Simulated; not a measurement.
Molecular dynamics of C2H6SSi

Input:

```yaml
crystal:
  periodic: [false, false, false]
  atoms:
    - { symbol: Si, position_ang: [-0.907334, 1.15789, 0.355021] }
    - { symbol: C, position_ang: [0.197186, 0.095694, -0.708194] }
    - { symbol: C, position_ang: [1.259162, -0.69381, -0.1074] }
    - { symbol: S, position_ang: [-0.1443, -1.881168, -0.174374] }
    - { symbol: H, position_ang: [-0.463885, 2.575664, 0.160073] }
    - { symbol: H, position_ang: [-0.859639, 0.845949, 1.8308] }
    - { symbol: H, position_ang: [-2.324581, 1.032539, -0.097677] }
    - { symbol: H, position_ang: [-0.305409, -1.547927, -1.501692] }
    - { symbol: H, position_ang: [2.104766, -1.0461, -0.716431] }
    - { symbol: H, position_ang: [1.527233, -0.589831, 0.962873] }
basis:
  gaussian: { orbitals: def2-SVP }
hamiltonian:
  xc: pbe0
md:
  timestep: 0.5
  n_steps: 200
  ensemble: nve
  temperature: 300.0
  initial_velocities: maxwell_boltzmann
  seed: 9187
```

Run as:

```bash
$ dft run input.yaml --threads 2 --pin off --max-ram 3072MiB --backend cpu --events-out ev --progress --plain --runs-dir out
```

It starts at the highest image of a converged band. Of that band: Neighbouring images differ by up to 1.7 eV, so the band resolves the path poorly. A vibrational analysis at the climbing image gives one clearly imaginary mode, 743i cm⁻¹: a first-order saddle point.

Output, in part (one step line in 4, the closing report, with atoms numbered from 0):

```
md step     0: t =     0.00 fs  T =   300.0 K  F+E_penalty+E_count = -20863.69563826 eV  E_kin = 0.310224 eV  conserved = -20863.38541427 eV  (28 SCF iters)
md step     4: t =     2.00 fs  T =   226.8 K  F+E_penalty+E_count = -20863.61909916 eV  E_kin = 0.234507 eV  conserved = -20863.38459219 eV  (32 SCF iters)
md step     8: t =     4.00 fs  T =   146.9 K  F+E_penalty+E_count = -20863.53615560 eV  E_kin = 0.151878 eV  conserved = -20863.38427756 eV  (27 SCF iters)
md step    12: t =     6.00 fs  T =   141.9 K  F+E_penalty+E_count = -20863.53124493 eV  E_kin = 0.146708 eV  conserved = -20863.38453682 eV  (32 SCF iters)
md step    16: t =     8.00 fs  T =   160.7 K  F+E_penalty+E_count = -20863.55082719 eV  E_kin = 0.166155 eV  conserved = -20863.38467229 eV  (32 SCF iters)
md step    20: t =    10.00 fs  T =   177.2 K  F+E_penalty+E_count = -20863.56768212 eV  E_kin = 0.183234 eV  conserved = -20863.38444846 eV  (32 SCF iters)
md step    24: t =    12.00 fs  T =   253.2 K  F+E_penalty+E_count = -20863.64564823 eV  E_kin = 0.261869 eV  conserved = -20863.38377917 eV  (30 SCF iters)
md step    28: t =    14.00 fs  T =   536.2 K  F+E_penalty+E_count = -20863.93780852 eV  E_kin = 0.554471 eV  conserved = -20863.38333734 eV  (30 SCF iters)
md step    32: t =    16.00 fs  T =  1136.4 K  F+E_penalty+E_count = -20864.55929694 eV  E_kin = 1.175155 eV  conserved = -20863.38414199 eV  (30 SCF iters)
md step    36: t =    18.00 fs  T =  1798.8 K  F+E_penalty+E_count = -20865.24889463 eV  E_kin = 1.860140 eV  conserved = -20863.38875483 eV  (30 SCF iters)
md step    40: t =    20.00 fs  T =  2573.5 K  F+E_penalty+E_count = -20866.05324720 eV  E_kin = 2.661156 eV  conserved = -20863.39209110 eV  (30 SCF iters)
md step    44: t =    22.00 fs  T =  2654.1 K  F+E_penalty+E_count = -20866.13554443 eV  E_kin = 2.744505 eV  conserved = -20863.39103989 eV  (30 SCF iters)
md step    48: t =    24.00 fs  T =  1700.4 K  F+E_penalty+E_count = -20865.14286826 eV  E_kin = 1.758392 eV  conserved = -20863.38447666 eV  (30 SCF iters)
md step    52: t =    26.00 fs  T =  1089.3 K  F+E_penalty+E_count = -20864.51019982 eV  E_kin = 1.126414 eV  conserved = -20863.38378556 eV  (30 SCF iters)
md step    56: t =    28.00 fs  T =  1019.8 K  F+E_penalty+E_count = -20864.43846059 eV  E_kin = 1.054528 eV  conserved = -20863.38393284 eV  (31 SCF iters)
md step    60: t =    30.00 fs  T =  1455.2 K  F+E_penalty+E_count = -20864.88984409 eV  E_kin = 1.504821 eV  conserved = -20863.38502271 eV  (31 SCF iters)
md step    64: t =    32.00 fs  T =  2007.0 K  F+E_penalty+E_count = -20865.47332331 eV  E_kin = 2.075389 eV  conserved = -20863.39793402 eV  (30 SCF iters)
md step    68: t =    34.00 fs  T =   888.8 K  F+E_penalty+E_count = -20864.28781019 eV  E_kin = 0.919085 eV  conserved = -20863.36872556 eV  (30 SCF iters)
md step    72: t =    36.00 fs  T =  1692.8 K  F+E_penalty+E_count = -20865.15266804 eV  E_kin = 1.750534 eV  conserved = -20863.40213395 eV  (30 SCF iters)
md step    76: t =    38.00 fs  T =  1277.3 K  F+E_penalty+E_count = -20864.70645754 eV  E_kin = 1.320828 eV  conserved = -20863.38562958 eV  (30 SCF iters)
md step    80: t =    40.00 fs  T =   773.7 K  F+E_penalty+E_count = -20864.18345634 eV  E_kin = 0.800106 eV  conserved = -20863.38335037 eV  (30 SCF iters)
md step    84: t =    42.00 fs  T =   924.5 K  F+E_penalty+E_count = -20864.33914816 eV  E_kin = 0.955974 eV  conserved = -20863.38317381 eV  (30 SCF iters)
md step    88: t =    44.00 fs  T =  1774.8 K  F+E_penalty+E_count = -20865.22031279 eV  E_kin = 1.835252 eV  conserved = -20863.38506097 eV  (30 SCF iters)
md step    92: t =    46.00 fs  T =  2799.3 K  F+E_penalty+E_count = -20866.28991144 eV  E_kin = 2.894707 eV  conserved = -20863.39520399 eV  (26 SCF iters)
md step    96: t =    48.00 fs  T =  2485.7 K  F+E_penalty+E_count = -20865.95326950 eV  E_kin = 2.570410 eV  conserved = -20863.38285972 eV  (29 SCF iters)
md step   100: t =    50.00 fs  T =  1885.6 K  F+E_penalty+E_count = -20865.33955885 eV  E_kin = 1.949821 eV  conserved = -20863.38973784 eV  (30 SCF iters)
md step   104: t =    52.00 fs  T =   982.6 K  F+E_penalty+E_count = -20864.39912517 eV  E_kin = 1.016136 eV  conserved = -20863.38298903 eV  (31 SCF iters)
md step   108: t =    54.00 fs  T =   721.1 K  F+E_penalty+E_count = -20864.12856153 eV  E_kin = 0.745684 eV  conserved = -20863.38287756 eV  (30 SCF iters)
md step   112: t =    56.00 fs  T =  1238.9 K  F+E_penalty+E_count = -20864.66643030 eV  E_kin = 1.281161 eV  conserved = -20863.38526895 eV  (30 SCF iters)
md step   116: t =    58.00 fs  T =  1770.1 K  F+E_penalty+E_count = -20865.22481637 eV  E_kin = 1.830476 eV  conserved = -20863.39434082 eV  (30 SCF iters)
md step   120: t =    60.00 fs  T =  2042.3 K  F+E_penalty+E_count = -20865.49975500 eV  E_kin = 2.111854 eV  conserved = -20863.38790138 eV  (30 SCF iters)
md step   124: t =    62.00 fs  T =  2251.3 K  F+E_penalty+E_count = -20865.72060062 eV  E_kin = 2.328043 eV  conserved = -20863.39255812 eV  (30 SCF iters)
md step   128: t =    64.00 fs  T =  1255.2 K  F+E_penalty+E_count = -20864.68122685 eV  E_kin = 1.297969 eV  conserved = -20863.38325762 eV  (27 SCF iters)
md step   132: t =    66.00 fs  T =   922.3 K  F+E_penalty+E_count = -20864.33657806 eV  E_kin = 0.953755 eV  conserved = -20863.38282296 eV  (30 SCF iters)
md step   136: t =    68.00 fs  T =  1440.0 K  F+E_penalty+E_count = -20864.87398509 eV  E_kin = 1.489085 eV  conserved = -20863.38489960 eV  (30 SCF iters)
md step   140: t =    70.00 fs  T =  2267.7 K  F+E_penalty+E_count = -20865.74041548 eV  E_kin = 2.344975 eV  conserved = -20863.39544003 eV  (30 SCF iters)
md step   144: t =    72.00 fs  T =  1334.5 K  F+E_penalty+E_count = -20864.76234563 eV  E_kin = 1.379962 eV  conserved = -20863.38238401 eV  (30 SCF iters)
md step   148: t =    74.00 fs  T =  1902.9 K  F+E_penalty+E_count = -20865.37497166 eV  E_kin = 1.967727 eV  conserved = -20863.40724433 eV  (29 SCF iters)
md step   152: t =    76.00 fs  T =  1566.8 K  F+E_penalty+E_count = -20865.00710581 eV  E_kin = 1.620174 eV  conserved = -20863.38693136 eV  (30 SCF iters)
md step   156: t =    78.00 fs  T =   833.3 K  F+E_penalty+E_count = -20864.24455202 eV  E_kin = 0.861707 eV  conserved = -20863.38284517 eV  (30 SCF iters)
md step   160: t =    80.00 fs  T =   965.5 K  F+E_penalty+E_count = -20864.38096620 eV  E_kin = 0.998355 eV  conserved = -20863.38261096 eV  (30 SCF iters)
md step   164: t =    82.00 fs  T =  1973.0 K  F+E_penalty+E_count = -20865.42805291 eV  E_kin = 2.040243 eV  conserved = -20863.38780968 eV  (29 SCF iters)
md step   168: t =    84.00 fs  T =  2495.0 K  F+E_penalty+E_count = -20865.97829409 eV  E_kin = 2.579980 eV  conserved = -20863.39831405 eV  (29 SCF iters)
md step   172: t =    86.00 fs  T =  2232.7 K  F+E_penalty+E_count = -20865.69756359 eV  E_kin = 2.308840 eV  conserved = -20863.38872317 eV  (30 SCF iters)
md step   176: t =    88.00 fs  T =  2154.4 K  F+E_penalty+E_count = -20865.61735554 eV  E_kin = 2.227810 eV  conserved = -20863.38954570 eV  (29 SCF iters)
md step   180: t =    90.00 fs  T =  1318.6 K  F+E_penalty+E_count = -20864.74773464 eV  E_kin = 1.363568 eV  conserved = -20863.38416706 eV  (30 SCF iters)
md step   184: t =    92.00 fs  T =   986.9 K  F+E_penalty+E_count = -20864.40350009 eV  E_kin = 1.020493 eV  conserved = -20863.38300731 eV  (26 SCF iters)
md step   188: t =    94.00 fs  T =  1345.3 K  F+E_penalty+E_count = -20864.78149612 eV  E_kin = 1.391178 eV  conserved = -20863.39031787 eV  (30 SCF iters)
md step   192: t =    96.00 fs  T =   914.6 K  F+E_penalty+E_count = -20864.32987741 eV  E_kin = 0.945804 eV  conserved = -20863.38407362 eV  (30 SCF iters)
md step   196: t =    98.00 fs  T =  1559.4 K  F+E_penalty+E_count = -20865.01353465 eV  E_kin = 1.612519 eV  conserved = -20863.40101544 eV  (30 SCF iters)
md step   200: t =   100.00 fs  T =  1649.8 K  F+E_penalty+E_count = -20865.09270402 eV  E_kin = 1.706003 eV  conserved = -20863.38670112 eV  (27 SCF iters)
Total energy: -20865.09272864 eV, -766.7780149096 hartree
Atom 0 at    -0.962780     1.136677     0.322255 Å, force     2.140996     0.363190     0.307949 eV/Å
Atom 1 at     0.089842    -0.126034    -0.592276 Å, force     0.095107     0.972645    -6.662838 eV/Å
Atom 2 at     1.373763    -0.821473    -0.106312 Å, force    -2.276669     1.088650     1.619719 eV/Å
Atom 3 at    -0.118920    -1.782788    -0.184182 Å, force    -0.798873    -2.945158     0.639291 eV/Å
Atom 4 at    -0.378851     2.432951    -0.067404 Å, force    -0.278860     0.586627    -0.308020 eV/Å
Atom 5 at    -0.455901     1.010226     1.698284 Å, force    -0.285682    -0.191661     0.671860 eV/Å
Atom 6 at    -2.405933     1.091478     0.203563 Å, force    -0.694599    -0.300665    -0.244593 eV/Å
Atom 7 at    -0.031348    -0.008949    -1.863304 Å, force     0.486384    -0.043584     3.472188 eV/Å
Atom 8 at     2.337746    -1.277364    -0.353336 Å, force    -0.130740     0.718240    -1.065125 eV/Å
Atom 9 at     1.263937    -0.352796     0.850820 Å, force     1.742934    -0.248284     1.569568 eV/Å
Dipole moment:     0.073888     0.167751    -0.057444 e Å
```

All steps were run. The conserved energy stayed within 2.2 meV per atom of its start (net change -0.13 meV per atom), so there is no drift, though single steps change it by up to 22 meV in the whole system, a sign of fast motions only just resolved. The system heated up, since it started high on the potential surface and ran downhill. A run of 0.1 ps of so small a system gives no equilibrium averages. The orbitals stay closed-shell, which can raise the energy where a bond breaks towards radicals; this wasn't checked here.

The step under study would form S4–H8 and break C2–H8. These pairs go: S4–H8 1.38 → 2.44 Å, C2–H8 1.89 → 1.28 Å. In the last frame they stand as before the step (other bonds may differ from the relaxed reactants and products). These pairs come and go: their bonding changes 14 times, last at 92 of 100 fs, so the outcome isn't settled. It ends as one piece, C2H6SSi. Pairs count as bonded within 1.25 times the sum of covalent radii (0.12 Å more for H–H).

Last frame:

```xyz
10
Properties=species:S:1:pos:R:3
Si -0.963 1.137 0.322
C 0.090 -0.126 -0.592
C 1.374 -0.822 -0.106
S -0.119 -1.783 -0.184
H -0.379 2.433 -0.067
H -0.456 1.010 1.698
H -2.406 1.091 0.204
H -0.031 -0.009 -1.863
H 2.338 -1.277 -0.353
H 1.264 -0.353 0.851
```

Time of the run: 5.7 min on 2 threads of Intel(R) Xeon(R) Platinum 8375C CPU @ 2.90GHz (Ice Lake) (shared host), peak memory 0.21 GiB.
